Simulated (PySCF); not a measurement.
N-methylmethanimine (C₂H₅N), SMILES C=NC. Atoms are numbered in the order given.

```xyz
8

C      0.1335     1.1380     0.0000
N     -0.5318    -0.1378     0.0000
C      0.1804    -1.1734     0.0000
H     -0.1866     1.7067    -0.8771
H     -0.1866     1.7067     0.8771
H      1.2309     1.0642     0.0000
H      1.2800    -1.1488     0.0000
H     -0.2986    -2.1520     0.0000
```
Charge 0, spin multiplicity 1.

Coordinates come from a PBE0-D3(BJ)/def2-TZVP optimisation.

Computed with PBE/def2-TZVPD (PySCF).

Mulliken values depend strongly on the basis, most of all with diffuse functions as here. ESP charges are fitted to the potential on shells at 1.4 to 2.0 van der Waals radii. Atomic charges (e):

```
atom  meta-Löwdin  ESP fit  Mulliken    IAO
----  -----------  -------  --------  -----
C1          -0.25     0.00     -0.61    ___
N2          -0.20    -0.43     -0.19  -0.24
C3          -0.10     0.18     -0.32  -0.14
H4           0.13     0.08      0.21    ___
H5           0.13     0.08      0.21    ___
H6           0.09     0.02      0.27    ___
H7           0.08     0.03      0.22    ___
H8           0.12     0.04      0.22    ___
```

### Question
Complete the blanks. (An estimate is asked for; the answer gives what the named calculation found.)

### Answer

- C1, IAO: -0.33
- H4, IAO: 0.17
- H5, IAO: 0.17
- H6, IAO: 0.11
- H7, IAO: 0.10
- H8, IAO: 0.15
